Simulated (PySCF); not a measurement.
**NMR parameters of In(OCMe2)H3**

In(OCMe2)H3, C3H9InO, point group C1.

Geometry:
| atom | x (Å) | y (Å) | z (Å) |
| --- | --- | --- | --- |
| In1 | -0.528 | -1.084 | -2.382 |
| O2 | -0.483 | -0.920 | -0.012 |
| C3 | -0.022 | -0.019 | 0.674 |
| C4 | -0.077 | -0.113 | 2.165 |
| C5 | 0.604 | 1.190 | 0.052 |
| H6 | 0.940 | -0.030 | 2.581 |
| H7 | -0.649 | 0.739 | 2.566 |
| H8 | -0.538 | -1.058 | 2.475 |
| H9 | -0.121 | 1.651 | -0.638 |
| H10 | 1.452 | 0.864 | -0.572 |
| H11 | 0.946 | 1.927 | 0.789 |
| H12 | 1.208 | -0.964 | -2.553 |
| H13 | -1.431 | 0.393 | -2.619 |
| H14 | -1.320 | -2.620 | -2.484 |

GIAO calculations in PySCF 2.14.0 with density-fitted response routines on the PBE0-D3(BJ)/def2-SVP structure: isolated species, scalar relativity only through the core potential, equivalent atoms averaged; basis pcSseg-1 (def2-TZVP on In).

Problem. Give the isotropic shieldings (ppm) with KT2, PBE0.

Solution. 
```json
{"atoms": "O2", "environment": "oxygen bonded to C, In", "KT2": "-213.8", "PBE0": "-249.7"}
{"atoms": "C3", "environment": "carbon bonded to 2 C, O", "KT2": "-26.8", "PBE0": "-41.9"}
{"atoms": "C4/C5", "environment": "carbon bonded to C, 3 H", "KT2": "152.4", "PBE0": "152.6"}
{"atoms": "H12/H13/H14", "environment": "hydrogen on a In bonded to O", "KT2": "25.56", "PBE0": "25.90"}
{"atoms": "H6/H7/H8/H9/H10/H11", "environment": "hydrogen on a carbon bonded to C", "KT2": "28.81", "PBE0": "28.85"}
{"atoms": "HOMO–LUMO gap (eV)", "environment": "–", "KT2": "3.58", "PBE0": "5.74"}
```

Problem. And the chemical shifts, against references computed in the same way?

Solution. 
```csv
atoms,"nucleus, reference",KT2,PBE0
O2,"17O, H2O",544.4,584.2
C3,"13C, TMS",210.0,226.3
C4/C5,"13C, TMS",30.8,31.8
H12/H13/H14,"1H, TMS",5.62,5.36
H6/H7/H8/H9/H10/H11,"1H, TMS",2.37,2.41
```

Problem. Which part of the shielding of O2 depends on the functional?

Solution. Diamagnetic: KT2 402, PBE0 402 ppm; paramagnetic: KT2 -616, PBE0 -652 ppm. The diamagnetic part, set mainly by inner electrons, hardly moves; the paramagnetic part goes with low-lying magnetically allowed excitations and carries the spread.

In is described by an effective core potential, so it has no shielding of its own here; spin–orbit effects on the atoms bonded to it, which can be large, are absent, and the values of these neighbours are rough. Unscaled 17O shifts of doubly bonded oxygen tend to come out too high, by tens of ppm or more. Experimental scales use liquid or dissolved standards, which lie at an offset from isolated H2O (liquid H2O: subtract about 36 ppm).

Wall-clock times with 14 atoms in the input: PBE0/pcSseg-1 In:def2-TZVP NMR shielding, 25 s; KT2/pcSseg-1 In:def2-TZVP NMR shielding, 28 s. They ran on one thread of Arm Neoverse V1. Each time covers all that its run computed. The hosts were shared with other jobs, which can slow a run.
